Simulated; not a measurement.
Hg3+, configuration [Kr] 4d10 4f14 5s2 5p5.5 5d9 5f0.5 (fractional occupations, a model configuration). All-electron calculation, scalar-relativistic Kohn-Sham, r2SCAN, spin-polarised, spherical densities, finite nucleus; open shells are filled with parallel spins first (spin-orbit coupling, left out, can overturn this in heavy ions); meta-GGA in the generalised Kohn-Sham scheme; Fermi nuclear charge, rms radius 5.4648 fm. Program: a radial shooting solver on a logarithmic mesh with Libxc functionals.

Radial electron density D(r) = 4 pi r^2 rho(r):

```
   r/bohr * D(r) (the largest magnitude, 147, reaches the edge; | marks zero)
 0.001004 |   *
 0.001383 |      *
 0.001905 |         *
 0.002602 |              *
 0.003583 |                     *
 0.004934 |                            *
 0.006741 |                                   *
 0.009284 |                                        *
  0.01268 |                                        *
  0.01747 |                                     *
  0.02405 |                                    *
  0.03286 |                                            *
  0.04525 |                                                      *
  0.06182 |                                                    *
  0.08514 |                                           *
   0.1172 |                                                *
   0.1602 |                                                 *
   0.2206 |                                *
   0.3038 |                              *
    0.415 |                                *
   0.5715 |                *
   0.7807 |        *
    1.075 |      *
    1.481 |  *
    2.023 |*
    2.786 *
    3.836 *
    5.241 *
    7.217 *
     9.86 *
```

D(r) has 4 maxima, at r = 0.0110, 0.0510, 0.142, 0.368 bohr, and minima at 0.0213, 0.0915, 0.261 bohr, inside which lie 1.88, 11.01, 30.03 electrons.

Run time: the run behind this took 0.35 s of wall time on one thread (processor not recorded).
